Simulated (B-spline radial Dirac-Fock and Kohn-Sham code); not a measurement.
## Ionisation of each subshell: Am⁴²⁺

System: the Am⁴²⁺ ion in the configuration [Kr] 4d10 4f7; nuclear rms radius 5.9048 fm (A = 243).

The run's input, task.json:

```json
{"items": [{
  "Z": 95,
  "q": 42,
  "cfg": [[1, 0, 2], [2, 0, 2], [2, 1, 6], [3, 0, 2], [3, 1, 6], [3, 2, 10], [4, 0, 2], [4, 1, 6], [4, 2, 10], [4, 3, 7]],
  "A": 243,
  "rrms": 5.9048,
  "do": ["binding"]
}]}
```

Command: `python xray_run.py task.json out`

Method: Dirac-Fock (average of configuration) total-energy differences with a finite nucleus, the Breit interaction including its frequency dependence, and self-energy and vacuum-polarisation corrections. Computed with a B-spline atomic structure program. Electron correlation is not included. Energies are counted from the vacuum level.

All terms are in eV, carry their sign (relaxation lowers the binding energy) and add up to the binding energy; ⟨r⟩ is the mean radius of the orbital in the initial state.

| subshell | −ε (Koopmans) | relaxation | Breit | QED | binding energy | ⟨r⟩ (bohr) |
| --- | --- | --- | --- | --- | --- | --- |
| 1s | 127620.9 | -82.31 | -537.10 | -287.58 | 126713.9 | 0.013 |
| 2s | 25700.5 | -40.03 | -68.68 | -48.66 | 25543.2 | 0.054 |
| 2p1/2 | 24846.8 | -45.92 | -113.23 | -4.63 | 24683.0 | 0.043 |
| 2p3/2 | 20345.3 | -39.40 | -59.40 | -6.58 | 20239.9 | 0.054 |
| 3s | 7876.3 | -15.27 | -14.55 | -11.57 | 7834.9 | 0.140 |
| 3p1/2 | 7489.9 | -16.69 | -23.92 | -1.49 | 7447.8 | 0.131 |
| 3p3/2 | 6424.0 | -13.86 | -12.04 | -1.85 | 6396.3 | 0.149 |
| 3d3/2 | 5824.0 | -16.93 | -10.76 | 0.72 | 5797.0 | 0.129 |
| 3d5/2 | 5613.0 | -15.96 | -7.36 | 0.20 | 5589.9 | 0.134 |
| 4s | 3198.1 | -3.03 | -4.21 | -3.40 | 3187.4 | 0.294 |
| 4p1/2 | 3020.4 | -3.22 | -6.73 | -0.42 | 3010.0 | 0.291 |
| 4p3/2 | 2707.9 | -2.45 | -3.24 | -0.54 | 2701.7 | 0.321 |
| 4d3/2 | 2426.5 | -2.77 | -2.69 | 0.19 | 2421.2 | 0.312 |
| 4d5/2 | 2366.8 | -2.51 | -1.75 | 0.04 | 2362.5 | 0.321 |
| 4f | 2017.1 | -3.12 | -0.53 | 0.15 | 2013.6 | 0.300 |

For the deepest level, K (1s), the Breit terms make up -0.424 % of the binding energy, QED -0.227 % and orbital relaxation -0.065 %.

Going to the tabulated ground configuration of the next ion removes an electron from N6,7 (4f), computed at 2013.6 eV. NIST lists 1980 ± 100 eV as the ionisation energy of this species (theoretical), -33.58 eV from the computed value, within the stated uncertainty.
